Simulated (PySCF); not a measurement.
Cost against size for one kind of job: GIAO PBE0/pcSseg-1 NMR shielding, non-relativistic, gas phase in PySCF 2.14.0, density-fitted response routines; work: shieldings, ring-centre shieldings, charges and field gradients. Hardware: one thread, Arm Neoverse N1 (aarch64), no GPU, on a shared host. Other jobs ran on the host; a repeat could differ by tens of per cent or more. Peak memory is the resident size of the whole Python process, interpreter and libraries included.

```json
{"species (SMILES)": "C#CC[S@+]1C[CH2][AlH2-]1", "atoms": "16", "electrons": "68", "basis functions": "178", "SCF cycles": "14", "wall time": "?", "peak memory": "?"}
{"species (SMILES)": "C#C[Si@@H]1[C@H](F)[C@@H]1SC", "atoms": "15", "electrons": "76", "basis functions": "185", "SCF cycles": "14", "wall time": "?", "peak memory": "?"}
{"species (SMILES)": "ClB(Cl)[B@@H-]1OC=CC=[O+]1", "atoms": "13", "electrons": "82", "basis functions": "187", "SCF cycles": "14", "wall time": "?", "peak memory": "?"}
{"species (SMILES)": "C=CCC1=C(F)[C@H]1O[SiH3]", "atoms": "18", "electrons": "76", "basis functions": "205", "SCF cycles": "14", "wall time": "71 s", "peak memory": "0.92 GiB"}
{"species (SMILES)": "C=C(F)BCc1ccco1", "atoms": "18", "electrons": "72", "basis functions": "210", "SCF cycles": "14", "wall time": "86 s", "peak memory": "0.94 GiB"}
{"species (SMILES)": "C=[CH][Ge@@H]1[SiH2]C[C@@H]1C#N", "atoms": "17", "electrons": "92", "basis functions": "212", "SCF cycles": "12", "wall time": "78 s", "peak memory": "0.88 GiB"}
{"species (SMILES)": "C=C1O[B]([GeH3])C[C@@H]1C", "atoms": "19", "electrons": "86", "basis functions": "215", "SCF cycles": "12", "wall time": "83 s", "peak memory": "1.1 GiB"}
{"species (SMILES)": "F[CH2][Ge@@H]1[CH2]C=C[Se][C@@H]1F", "atoms": "17", "electrons": "122", "basis functions": "241", "SCF cycles": "12", "wall time": "2.0 min", "peak memory": "1.1 GiB"}
{"species (SMILES)": "C[Si@H]1[Si@@H](Cl)[Si@@H](CCl)[Si@@H]1Cl", "atoms": "18", "electrons": "128", "basis functions": "247", "SCF cycles": "12", "wall time": "2.0 min", "peak memory": "1.2 GiB"}
```

Estimate the withheld figures.

`C#CC[S@+]1C[CH2][AlH2-]1`: 49 s, 0.82 GiB; `C#C[Si@@H]1[C@H](F)[C@@H]1SC`: 52 s, 0.77 GiB; `ClB(Cl)[B@@H-]1OC=CC=[O+]1`: 59 s, 0.83 GiB.
